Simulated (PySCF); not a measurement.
Intended: Br3In, singlet, geometry from GFN2-xTB (such geometries of metal compounds can be far from the true shape) (all electrons, no relativity), M06/STO-3G in PySCF.

Input for PySCF:
```python
from pyscf import gto, scf, dft

mol = gto.M(
    atom='''
In   -0.00000000   -0.00000000   -0.00000000
Br   -1.98881671   -1.48844692   -0.19430253
Br    0.00646487    2.22371074   -1.12413895
Br    1.98235183   -0.73526381    1.31844148
''',
    basis='sto-3g',
    verbose=3,
)

mf = dft.RKS(mol)
mf.xc = 'm06'
mf.max_cycle = 3
mf.kernel()
```

The log (banner, timings and long lists left out):

```
SCF not converged.
SCF energy = -13322.8873119122
```

Question: What went wrong, and how is it mended?

Answer: max_cycle is too small for the SCF. The run doesn't converge: `SCF not converged.`. Mend: leave the default of 50.
```diff
 mf.xc = 'm06'
-mf.max_cycle = 3
 mf.kernel()
```
The mended run converges to -13322.88882 Eh.
